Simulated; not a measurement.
Reaction (formal exchange of groups at the Al–O bond): `C[O][Al]([O]C)[O]C` + `N=CCF` → `C[O][Al]([F])[O]C` + `COCC=N`

Computed with an electronic-structure code on PBE0-D4/def2-TZVP structures; ΔE is electronic, products minus reactants. CCSD(T)/CBS is the MP2 limit (def2-TZVPP, def2-QZVPP) plus CCSD(T) − MP2 in def2-TZVPP, frozen cores. DFT in def2-TZVPP. B3LYP here is the variant with VWN-RPA as its local correlation; programs differ in this. One conformer a species, not always the lowest.

Problem. Is it downhill or uphill in electronic energy at CCSD(T)/CBS, and by how much? (Estimate.)

Solution. The program gave: Downhill: ΔE = -13.9 kcal/mol.

Problem. What do these levels give: PBE0-D4, B3LYP-D4, ωB97X-V, PBE, r2SCAN, HF/def2-TZVPP, MP2/def2-TZVPP, SCS-MP2/def2-TZVPP, CCSD/def2-TZVPP, CCSD(T)/def2-TZVPP, MP2/def2-QZVPP, CCSD/CBS(def2)? (Best estimate.)

Solution. Computed: PBE0-D4 -12.1, B3LYP-D4 -11.7, ωB97X-V -12.0, PBE -11.6, r2SCAN -11.8, HF/def2-TZVPP -11.0, MP2/def2-TZVPP -14.4, SCS-MP2/def2-TZVPP -13.6, CCSD/def2-TZVPP -13.0, CCSD(T)/def2-TZVPP -13.3, MP2/def2-QZVPP -14.9, CCSD/CBS(def2) -13.6 kcal/mol.

Largest T1 diagnostic among the species: 0.012.

In def2-TZVPP, CCSD(T) changes the Hartree–Fock value by −2.4 kcal/mol (the triples alone add −0.3 kcal/mol) and MP2 changes it by −3.5 kcal/mol.

Wall-clock times of runs on species here: PBE0-D4/def2-TZVP vibrational analysis (3 runs), 74 s to 3.6 min each. They ran on 2 to 4 threads of various AMD EPYC and Arm Neoverse processors, plus one NVIDIA H100 GPU for one of the runs. Shared hosts and GPUs; development build.
